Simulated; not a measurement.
All-electron atom: Pa18+ in [Xe] 4f14 5d5. All-electron calculation, non-relativistic Kohn-Sham, LDA (Slater exchange, Perdew-Wang correlation), spin-unpolarised, spherical densities, point nucleus; relativity is left out, which matters for an element this heavy. Program: a radial shooting solver on a logarithmic mesh with Libxc functionals.

Unscreened Slater integrals over Kohn-Sham orbitals (eV).

integral    value
F0(5d,5d)  29.834
F2(5d,5d)  15.967
F4(5d,5d)  11.015
F0(5d,5p)  30.826
F2(5d,5p)  16.515
G1(5d,5p)  20.953
G3(5d,5p)  13.375
F0(5d,5s)  31.256
G2(5d,5s)  16.299
F0(5d,4f)  37.432
F2(5d,4f)  10.708
F4(5d,4f)  5.3227
G1(5d,4f)  3.0603
G3(5d,4f)  3.2584
G5(5d,4f)  2.7435
F0(5p,5p)  31.960
F2(5p,5p)  17.341
F0(5p,5s)  32.453
G1(5p,5s)  22.592
F0(5p,4f)  39.511
F2(5p,4f)  12.058
G2(5p,4f)  3.4960
G4(5p,4f)  3.2945
F0(5s,5s)  32.978
F0(5s,4f)  40.496
G3(5s,4f)  3.6241
F0(4f,4f)  70.032
F2(4f,4f)  36.299
F4(4f,4f)  23.481
F6(4f,4f)  17.111

Derived for the open shells (J is the average intra-shell exchange parameter used in DFT+U). 5d: Racah B = F2/49 - 5 F4/441 = 0.2010 eV, C = 35 F4/441 = 0.8742 eV, C/B = 4.35, F4/F2 = 0.690, J = (F2 + F4)/14 = 1.927 eV.

Time and hardware: the calculation behind this took 0.11 s of wall time on one thread (processor not recorded).
